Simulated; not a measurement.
`[SiH3]NP` + `CCS[SiH2]C` → `C[SiH2]SP` + `CCN[SiH3]`  (redistribution)

Computed with an electronic-structure code on PBE0-D4/def2-TZVP structures; ΔE is electronic, products minus reactants. CCSD(T)/CBS is the MP2 limit (def2-TZVPP, def2-QZVPP) plus CCSD(T) − MP2 in def2-TZVPP, frozen cores. Functionals use def2-TZVPP. B3LYP here is the variant with VWN-RPA as its local correlation; programs differ in this. Each species was taken in one conformer, which may not be the lowest.

`[SiH3]NP`:

Z-matrix (Å, degrees):
```
Si
N 1 1.726
H 1 1.486 2 108.0
H 1 1.488 2 110.7 3 120.3
H 1 1.488 2 110.7 3 -120.4
P 2 1.705 1 126.5 3 180.0
H 2 1.006 1 119.7 3 0.2
H 6 1.426 2 100.3 1 47.3
H 6 1.426 2 100.3 1 -47.0
```

`CCS[SiH2]C`:

Z-matrix (Å, degrees):
```
C
C 1 1.514
H 1 1.091 2 110.9
H 1 1.092 2 111.4 3 120.1
H 1 1.094 2 110.3 3 -120.0
S 2 1.826 1 114.0 3 -56.9
H 2 1.092 1 110.8 3 60.6
H 2 1.092 1 111.5 3 179.8
Si 6 2.131 2 100.9 1 -76.2
C 9 1.865 6 107.5 2 -171.0
H 9 1.490 6 111.9 2 67.9
H 9 1.491 6 108.6 2 -49.9
H 10 1.092 9 110.7 6 -60.2
H 10 1.092 9 110.8 6 60.1
H 10 1.093 9 110.2 6 -179.7
```

`C[SiH2]SP`:

```xyz
11

C    -1.476    0.831    1.145
Si   -0.364   -0.082   -0.040
S     1.665    0.489    0.336
P     2.650   -0.677   -1.132
H    -1.383    1.911    1.013
H    -1.227    0.586    2.180
H    -2.519    0.553    0.970
H    -0.482   -1.555    0.131
H    -0.694    0.246   -1.454
H     2.006   -1.924   -0.899
H     1.824   -0.377   -2.250
```

`CCN[SiH3]`:

Z-matrix (Å, degrees):
```
C
C 1 1.516
H 1 1.092 2 110.6
H 1 1.093 2 111.0 3 120.8
H 1 1.094 2 110.8 3 -119.6
N 2 1.449 1 111.9 3 58.7
H 2 1.096 1 109.3 3 -60.7
H 2 1.100 1 109.4 3 -176.5
Si 6 1.715 2 123.6 1 -150.6
H 6 1.009 2 113.3 1 55.1
H 9 1.488 6 108.6 2 54.2
H 9 1.496 6 115.4 2 -65.4
H 9 1.486 6 107.4 2 174.2
```

| level | ΔE (kJ/mol) | difference from CCSD(T)/CBS |
| --- | --- | --- |
| r2SCAN-D4 | -6.6 | -4.3 |
| B3LYP-D4 | -3.6 | -1.3 |
| ωB97X-V | -1.7 | 0.6 |
| PBE | -11.0 | -8.7 |
| r2SCAN | -6.8 | -4.5 |
| PBE0 | -8.9 | -6.6 |
| B3LYP | -5.5 | -3.2 |
| HF/def2-TZVPP | 0.3 | 2.6 |
| MP2/def2-TZVPP | -0.4 | 1.9 |
| CCSD/def2-TZVPP | -1.3 | 1.0 |
| CCSD(T)/def2-TZVPP | -1.9 | 0.4 |
| HF/def2-QZVPP | 1.0 | 3.3 |
| SCS-MP2/def2-QZVPP | 0.7 | 3.0 |
| HF/CBS(def2) | 1.1 | 3.4 |
| MP2/CBS(def2) | -0.8 | 1.5 |
| CCSD/CBS(def2) | -1.7 | 0.6 |
| CCSD(T)/CBS | -2.3 | 0 |

Largest T1 diagnostic among the species: 0.012.

CCSD(T)/CBS has its own doubt, a few kJ/mol and more with outer-core shells, so smaller differences from it don't rank the levels.

Wall times of runs on species here (9 to 15 atoms): PBE0-D4/def2-TZVPP single point (4 runs), 2.1 to 10 s each on 2 to 4 threads, plus one NVIDIA H100 GPU for one of the runs; r2SCAN-D4/def2-TZVPP single point (4 runs), 2.9 to 14 s each on 2 to 4 threads, plus one NVIDIA H100 GPU for one of the runs; PBE0-D4/def2-TZVP relaxation (4 runs), 19 s to 1.7 min each on 2 to 4 threads, plus one NVIDIA H100 GPU for one of the runs; PBE0-D4/def2-TZVP vibrational analysis (3 runs), 99 s to 5 min each on 2 to 4 threads. They ran on various AMD EPYC and Arm Neoverse processors. The hosts and some GPUs were shared, so the times are rough. The program was a development build.
